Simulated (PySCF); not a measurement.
Here is a job for PySCF.
```python
from pyscf import gto, scf, mp

mol = gto.Mole()
mol.atom = '''
    Si    0.000000   -0.000000    0.000000
    F     0.885523    0.904021    0.922295
    F    -0.913890   -0.912438    0.885605
    F    -0.894010    0.904082   -0.914011
    F     0.922377   -0.895666   -0.893889
'''
mol.basis = 'sto-3g'
mol.charge = 0
mol.spin = 0
mol.verbose = 4
mol.build()

mf = scf.RHF(mol)
mf.kernel()

pt = mp.MP2(mf)
pt.kernel()
print('E(MP2) = %.10f' % pt.e_tot)
```

Problem. Estimate the MP2 correlation energy that MP2/STO-3G run with PySCF returns for this input.

Solution. -0.0892 Eh

Problem. What SCF-reference HOMO-LUMO gap does MP2/STO-3G give?

Solution. 24.05 eV

Problem. What SCF-reference dipole moment does MP2/STO-3G give?

Solution. 0.00 D

Problem. Predict the SCF-reference Mulliken (on the basis functions themselves) charges in atom order from MP2/STO-3G.

Solution. Si1 1.42, F2 -0.35, F3 -0.35, F4 -0.35, F5 -0.35

Problem. What number of basis functions does MP2/STO-3G give?

Solution. 29
